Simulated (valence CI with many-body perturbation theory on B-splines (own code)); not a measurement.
# E1 transitions of Cf66+

Level of theory: configuration interaction combined with many-body perturbation theory (CI+MBPT): four valence electrons over a frozen Dirac-Fock core [Ar] 3d10, a basis of 11 s, 11 p, 9 d, 7 f, 5 g, 2 h, 1 i functions for each j, with the one-electron correlation potential Σ1 (screened to all orders), the two-electron term Σ2, the three-electron term Σ3, Breit, model QED; selected single and double excitations, second order for the rest (own B-spline code, finite nucleus).

The last digits are not significant, and no measured levels were compared; by estimate large intervals hold to a few tenths of a per cent, small ones and those within an open d or f shell to about a per cent.

Lines 151 to 200 of 246 in falling wavelength, among levels below 105.87 Ry, chosen from the strongest by gf and those to the six lowest levels. Wavelengths and rates use the calculated energies. Electric multipoles are in the length gauge, E1 and E2 with the static RPA response of the core. Weak lines are less certain than strong ones. Lines between different terms over intervals too small for the method are left out, as are lines whose strength nearly cancels. The highest levels of a list are the least certain.

Levels are named by their leading jj configuration (3d3/2^4 stands for four electrons in 3d with j = 3/2), which in mixed levels can hold well under half, so a name can repeat and another be missing. Letters in brackets count levels of one name in rising energy.

| λ vac (Å) | Upper | Lower | A (s⁻¹) | S (a.u.) |
| --- | --- | --- | --- | --- |
| 19.89 | (4s 4p1/2 4p3/2 4d3/2) J=1 [b] | (4s^2 4p1/2 4d3/2) J=2 | 2.91e+12 | 3.38e-02 |
| 19.83 | (4s 4p1/2 4p3/2 4d3/2) J=2 [c] | (4s^2 4p1/2 4d3/2) J=2 | 6.35e+11 | 1.22e-02 |
| 19.82 | (4s 4p1/2 4p3/2^2) J=1 [b] | (4s^2 4p1/2 4p3/2) J=2 | 6.61e+12 | 7.62e-02 |
| 19.79 | (4s 4p1/2 4p3/2 4d5/2) J=1 [c] | (4s^2 4p1/2 4d5/2) J=2 | 2.41e+12 | 2.77e-02 |
| 19.79 | (4s 4p1/2 4p3/2 4d5/2) J=2 [c] | (4s^2 4p1/2 4d5/2) J=3 | 4.40e+12 | 8.41e-02 |
| 19.78 | (4s 4p1/2 4p3/2 4d3/2) J=1 [c] | (4s^2 4p1/2 4d3/2) J=2 | 4.99e+12 | 5.71e-02 |
| 19.77 | (4s 4p1/2 4p3/2 4d3/2) J=3 [c] | (4s^2 4p1/2 4d3/2) J=2 | 5.70e+12 | 1.52e-01 |
| 19.75 | (4p1/2^2 4p3/2^2) J=2 | (4s 4p1/2^2 4p3/2) J=2 | 2.63e+12 | 5.00e-02 |
| 19.74 | (4s 4p1/2 4p3/2^2) J=1 [a] | (4s^2 4p1/2 4p3/2) J=1 | 5.18e+12 | 5.90e-02 |
| 19.73 | (4s 4p1/2 4p3/2 4d5/2) J=3 [d] | (4s^2 4p1/2 4d5/2) J=3 | 4.63e+12 | 1.23e-01 |
| 19.73 | (4s 4p1/2 4p3/2 4d5/2) J=2 [c] | (4s^2 4p1/2 4d5/2) J=2 | 5.34e+11 | 1.01e-02 |
| 19.70 | (4s 4p1/2 4p3/2^2) J=2 [b] | (4s^2 4p1/2 4p3/2) J=1 | 7.94e+10 | 1.50e-03 |
| 19.65 | (4s 4p1/2 4p3/2 4d5/2) J=2 [d] | (4s^2 4p1/2 4d5/2) J=3 | 1.85e+12 | 3.47e-02 |
| 19.63 | (4s 4p1/2 4p3/2^2) J=1 [b] | (4s^2 4p1/2 4p3/2) J=1 | 2.91e+12 | 3.26e-02 |
| 19.59 | (4s 4p1/2 4p3/2 4d5/2) J=2 [d] | (4s^2 4p1/2 4d5/2) J=2 | 3.84e+12 | 7.13e-02 |
| 19.30 | (4s 4p1/2 4p3/2 4d3/2) J=1 [a] | (4s 4p1/2^2 4p3/2) J=1 | 6.13e+06 | 6.52e-08 |
| 19.30 | (4s 4p1/2 4p3/2 4d3/2) J=0 [a] | (4s 4p1/2^2 4p3/2) J=1 | 6.28e+11 | 2.23e-03 |
| 19.27 | (4s 4p1/2 4p3/2 4d3/2) J=2 [a] | (4s 4p1/2^2 4p3/2) J=1 | 3.36e+11 | 5.93e-03 |
| 19.19 | (4s 4p1/2 4p3/2 4d3/2) J=1 [d] | (4s^2 4p1/2 4d3/2) J=2 | 1.48e+11 | 1.55e-03 |
| 19.10 | (4s 4p1/2 4p3/2 4d3/2) J=2 [d] | (4s^2 4p1/2 4d3/2) J=2 | 1.21e+12 | 2.08e-02 |
| 18.68 | (4s 4p1/2 4p3/2 4d3/2) J=1 [a] | (4s 4p1/2^2 4p3/2) J=2 | 1.02e+11 | 9.81e-04 |
| 18.66 | (4s 4p1/2 4p3/2 4d3/2) J=2 [a] | (4s 4p1/2^2 4p3/2) J=2 | 7.13e+11 | 1.14e-02 |
| 18.54 | (4s 4p1/2 4p3/2 4d3/2) J=3 [a] | (4s 4p1/2^2 4p3/2) J=2 | 1.59e+11 | 3.50e-03 |
| 18.48 | (4s 4p1/2 4p3/2 4d3/2) J=2 [b] | (4s 4p1/2^2 4p3/2) J=1 | 1.44e+11 | 2.23e-03 |
| 18.32 | (4s 4p1/2 4p3/2 4d3/2) J=1 [b] | (4s 4p1/2^2 4p3/2) J=1 | 3.45e+11 | 3.14e-03 |
| 18.27 | (4s 4p1/2 4p3/2 4d3/2) J=2 [c] | (4s 4p1/2^2 4p3/2) J=1 | 4.30e+10 | 6.48e-04 |
| 18.23 | (4s 4p1/2 4p3/2 4d3/2) J=1 [c] | (4s 4p1/2^2 4p3/2) J=1 | 2.43e+10 | 2.18e-04 |
| 18.22 | (4s 4p1/2 4p3/2 4d5/2) J=2 [b] | (4s^2 4p1/2 4d3/2) J=1 | 1.62e+12 | 2.42e-02 |
| 18.07 | (4s^2 4d3/2^2) J=2 | (4s^2 4p1/2 4d3/2) J=1 | 1.07e+13 | 1.55e-01 |
| 17.95 | (4s 4p1/2 4p3/2 4d5/2) J=2 [a] | (4s^2 4p1/2 4d3/2) J=2 | 3.81e+09 | 5.44e-05 |
| 17.91 | (4s 4p1/2 4p3/2 4d3/2) J=2 [b] | (4s 4p1/2^2 4p3/2) J=2 | 1.46e+12 | 2.08e-02 |
| 17.87 | (4s^2 4p3/2 4d3/2) J=2 | (4s^2 4p1/2 4p3/2) J=2 | 7.86e+12 | 1.11e-01 |
| 17.81 | (4s^2 4p3/2 4d3/2) J=3 | (4s^2 4p1/2 4p3/2) J=2 | 8.76e+12 | 1.71e-01 |
| 17.79 | (4s 4p1/2 4p3/2 4d3/2) J=3 [b] | (4s 4p1/2^2 4p3/2) J=2 | 7.05e+12 | 1.37e-01 |
| 17.79 | (4s^2 4p3/2 4d3/2) J=1 | (4s^2 4p1/2 4p3/2) J=2 | 1.38e+12 | 1.15e-02 |
| 17.77 | (4s 4p1/2 4p3/2 4d3/2) J=1 [b] | (4s 4p1/2^2 4p3/2) J=2 | 6.17e+12 | 5.12e-02 |
| 17.76 | (4s^2 4d3/2^2) J=0 | (4s^2 4p1/2 4d3/2) J=1 | 1.66e+13 | 4.58e-02 |
| 17.74 | (4s 4p1/2 4p3/2 4d5/2) J=3 [a] | (4s^2 4p1/2 4d3/2) J=2 | 3.13e+08 | 6.03e-06 |
| 17.73 | (4s 4p1/2 4p3/2 4d3/2) J=1 [d] | (4s 4p1/2^2 4p3/2) J=1 | 1.38e+13 | 1.14e-01 |
| 17.72 | (4s 4p1/2 4p3/2 4d3/2) J=2 [c] | (4s 4p1/2^2 4p3/2) J=2 | 1.10e+13 | 1.51e-01 |
| 17.71 | (4s^2 4p3/2 4d3/2) J=2 | (4s^2 4p1/2 4p3/2) J=1 | 5.29e+12 | 7.25e-02 |
| 17.68 | (4s 4p1/2 4p3/2 4d5/2) J=0 | (4s^2 4p1/2 4d3/2) J=1 | 5.91e+12 | 1.61e-02 |
| 17.68 | (4s 4p1/2 4p3/2 4d3/2) J=1 [c] | (4s 4p1/2^2 4p3/2) J=2 | 4.00e+12 | 3.28e-02 |
| 17.67 | (4s 4p1/2 4p3/2 4d3/2) J=3 [c] | (4s 4p1/2^2 4p3/2) J=2 | 3.09e+12 | 5.90e-02 |
| 17.65 | (4s 4p1/2 4p3/2 4d3/2) J=2 [d] | (4s 4p1/2^2 4p3/2) J=1 | 8.50e+12 | 1.15e-01 |
| 17.64 | (4s^2 4p3/2 4d3/2) J=0 | (4s^2 4p1/2 4p3/2) J=1 | 1.06e+13 | 2.86e-02 |
| 17.63 | (4s^2 4p3/2 4d3/2) J=1 | (4s^2 4p1/2 4p3/2) J=1 | 9.71e+12 | 7.89e-02 |
| 17.62 | (4s 4p1/2 4p3/2 4d3/2) J=0 [b] | (4s 4p1/2^2 4p3/2) J=1 | 1.07e+13 | 2.88e-02 |
| 17.60 | (4s^2 4p1/2 4d3/2) J=1 | (4s^2 4p1/2^2) J=0 | 1.48e+13 | 1.19e-01 |
| 17.58 | (4s 4p1/2 4p3/2 4d5/2) J=3 [b] | (4s^2 4p1/2 4d3/2) J=2 | 1.39e+09 | 2.60e-05 |

Run time: the calculation behind this needed 3.1 min of wall time on one thread of Arm Neoverse V2. The host was shared, so the time is rough.
